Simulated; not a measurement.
Lv, configuration [Rn] 5f14 6d9.5 7s2 7p4 7d0.5 (fractional occupations, a model configuration).

Method: scalar-relativistic Kohn-Sham, HCTH/407, spin-unpolarised, spherical densities, point nucleus; computed with a radial shooting solver on a logarithmic mesh with Libxc functionals.

Energy parts (eV):
part                       energy
total                 -1413029.54
kinetic                1997175.68
electron-nucleus      -3882885.20
Hartree                 493280.36
exchange-correlation    -20600.38

Orbitals (lengths in bohr, moments of r in powers of bohr; r(90%) holds 90 % of the orbital's charge):
| orbital | occ. | eigenvalue (eV) | r(90%) |
|---|---|---|---|
| 1s | 2 | -214577.9 | 0.0174 |
| 2s | 2 | -44583.42 | 0.0605 |
| 2p | 6 | -32130.27 | 0.0654 |
| 3s | 2 | -12058.73 | 0.148 |
| 3p | 6 | -8763.337 | 0.168 |
| 3d | 10 | -7000.775 | 0.160 |
| 4s | 2 | -3521.810 | 0.305 |
| 4p | 6 | -2461.051 | 0.352 |
| 4d | 10 | -1791.585 | 0.372 |
| 4f | 14 | -1188.799 | 0.362 |
| 5s | 2 | -960.0771 | 0.588 |
| 5p | 6 | -604.3519 | 0.696 |
| 5d | 10 | -356.6514 | 0.793 |
| 5f | 14 | -132.2968 | 0.951 |
| 6s | 2 | -200.5441 | 1.17 |
| 6p | 6 | -99.6442 | 1.48 |
| 6d | 9.5 | -30.9100 | 2.02 |
| 7s | 2 | -25.6325 | 2.71 |
| 7p | 4 | -7.5216 | 4.26 |
| 7d | 0.5 | -0.5797 | 16.4 |

The highest occupied level is 7d at -0.580 eV. Summed over all electrons, <r^2> = 148.9 bohr^2, which gives a Langevin (diamagnetic) susceptibility term of -118 x 10^-6 cm^3/mol.

Time and hardware: the run behind this took 0.41 s of wall time on one thread (processor not recorded).
